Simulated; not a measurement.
Task: Sg6+, configuration [Rn] 5f(5/2: 6, 7/2: 7) 7p(1/2: 1, 3/2: 0) (not the ground configuration). All-electron calculation, Dirac Kohn-Sham, relativistic LDA (MacDonald-Vosko exchange, VWN5 correlation), spin-unpolarised, spherical densities, finite nucleus; Fermi nuclear charge, rms radius 5.97 fm (estimated from 0.836 A^(1/3) + 0.57 fm). Program: a radial shooting solver on a logarithmic mesh with Libxc functionals.

Spin-orbit splittings of the eigenvalues, e(l+1/2) - e(l-1/2), with zeta = 2 splitting/(2l+1) and mean radii in bohr:

| shell | occ. | splitting (eV) | zeta (eV) | <r> j=l-1/2 | <r> j=l+1/2 |
|---|---|---|---|---|---|
| 2p | 6 | 7822 | 5215 | 0.03548 | 0.04773 |
| 3p | 6 | 1870 | 1247 | 0.1098 | 0.1316 |
| 3d | 10 | 343.8 | 137.5 | 0.1125 | 0.1186 |
| 4p | 6 | 521.7 | 347.8 | 0.2498 | 0.2906 |
| 4d | 10 | ? | ? | 0.2825 | 0.2938 |
| 4f | 14 | 25.84 | 7.382 | 0.2739 | 0.2792 |
| 5p | 6 | 143.5 | 95.67 | 0.5188 | 0.6019 |
| 5d | 10 | 21.10 | 8.439 | 0.6454 | 0.6720 |
| 5f | 13 | 3.904 | 1.115 | 0.8261 | 0.8456 |
| 6p | 6 | 27.86 | 18.58 | 1.147 | 1.352 |
| 7p | 1 | 6.853 | 4.569 | 2.419 | 2.732 |

Estimate the 4d splitting.

Result: 89.58 eV (zeta = 35.83 eV).

The calculation behind this took 0.27 s on one thread (processor not recorded).
